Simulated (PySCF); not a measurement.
C2H10Si2, SMILES `[SiH3]CC[SiH3]` (Si–C–C–Si torsion 180°), neutral singlet in the gas phase. 

Cartesian coordinates (Å):
SMILES: [SiH3]CC[SiH3]
```xyz
14

Si    -2.2845    -0.1142     0.2125
C     -0.4464    -0.1445     0.6223
C      0.4464     0.1445    -0.6065
Si     2.2845     0.1142    -0.1968
H     -2.5862    -1.1334    -0.8232
H     -3.1116    -0.3952     1.4124
H     -2.6590     1.2183    -0.3228
H     -0.2496     0.5882     1.4133
H     -0.1967    -1.1225     1.0494
H      0.1967     1.1226    -1.0336
H      0.2496    -0.5882    -1.3975
H      3.1116     0.3952    -1.3966
H      2.6590    -1.2183     0.3386
H      2.5862     1.1334     0.8390
```
Charge 0, multiplicity 1.

All levels are single points at this geometry (TPSSh-D3(BJ)/def2-TZVP); Pople sets use spherical d functions. Orbital energies aren't observables, and empty levels follow the basis.

B3LYP/6-31G* in PySCF gives dipole (D) = 0.00.

### Question
Estimate the dipole (D) from each of these levels: PBE-D3(BJ)/def2-TZVP in PySCF; TPSSh-D3(BJ)/def2-TZVP in PySCF; B3LYP/3-21G in PySCF; B3LYP/LANL2DZ in PySCF; BP86/6-31G* in PySCF; M06-2X/6-31G* in PySCF; PBE/6-31G* in PySCF; HF/3-21G in PySCF.

### Answer

```tsv
level	dipole (D)
PBE-D3(BJ)/def2-TZVP in PySCF	0.00
TPSSh-D3(BJ)/def2-TZVP in PySCF	0.00
B3LYP/3-21G in PySCF	0.00
B3LYP/LANL2DZ in PySCF	0.00
BP86/6-31G* in PySCF	0.00
M06-2X/6-31G* in PySCF	0.00
PBE/6-31G* in PySCF	0.00
HF/3-21G in PySCF	0.00
```
